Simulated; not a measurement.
`[CH3][Al]([OH])[SiH3]` + NH₃ → `[CH3][Al]([NH2])[OH]` + SiH₄ at 500 K and 1 bar (cleavage of the Al–Si bond).

Gas-phase electronic energies from the program, PBE0-D4/def2-TZVP geometries. CBS: MP2 limit from def2 TZ/QZ plus the TZ coupled-cluster correction, frozen cores. This one scheme is used for every species. One conformer a species, not always the lowest.

```tsv
species	CCSD(T)/CBS energy (Eh)	H − E (kJ/mol)	S (J/(mol·K))
`[CH3][Al]([OH])[SiH3]`	-648.59287	246.6	453.1
NH₃	-56.50880	108.2	211.8
`[CH3][Al]([NH2])[OH]`	-413.67161	244.0	410.7
SiH₄	-291.46306	102.4	230.9
```

H − E and S are ideal-gas, rigid-rotor, harmonic terms from PBE0-D4/def2-TZVP, for one conformer and one mirror image of each species. 1 Eh = 2625.50 kJ/mol, R = 8.31446 J/(mol·K).

By hand: ΔE, ΔH, ΔS and ΔG.

ΔE = (-413.67161) + (-291.46306) − (-648.59287) − (-56.50880) = -0.03300 Eh = -86.6 kJ/mol. Δ(H − E) = 244.0 + 102.4 − 246.6 − 108.2 = -8.4, so ΔH = -95.0 kJ/mol. ΔS = 410.7 + 230.9 − 453.1 − 211.8 = -23.3 J/(mol·K). ΔG = -95.0 − 500 × (-23.3)/1000 = -83.3 kJ/mol.

By hand: the equilibrium constant, and the temperature at which ΔG would vanish if ΔH and ΔS stayed fixed.

log₁₀ K = −ΔG/(RT ln 10) = 8.7. ΔG = 0 at ΔH/ΔS = 4077 K, far beyond where these terms or the molecules hold.

ΔH outweighs TΔS. A doubt of 5 kJ/mol in ΔE shifts log₁₀ K by 0.5 here. Other conformers and mirror images would add mixing entropy, several J/(mol·K) or more a flexible species. Modes under 60 cm⁻¹, often nearly free rotors, make the harmonic entropy too high. These are equilibria of isolated gas molecules and say nothing of rates. Largest T1 diagnostic: 0.013 (customary marks: 0.02 for closed shells, 0.045 for open ones).

Wall times of runs on species here (4 to 11 atoms): PBE0-D4/def2-TZVP relaxation (4 runs), 2 to 85 s each; PBE0-D4/def2-TZVP vibrational analysis (4 runs), 7.5 s to 2.7 min each. They ran on 2 threads of AMD EPYC 7R13 or Intel Xeon Platinum 8488C (where recorded). Some hosts were shared, and the program was a development build.
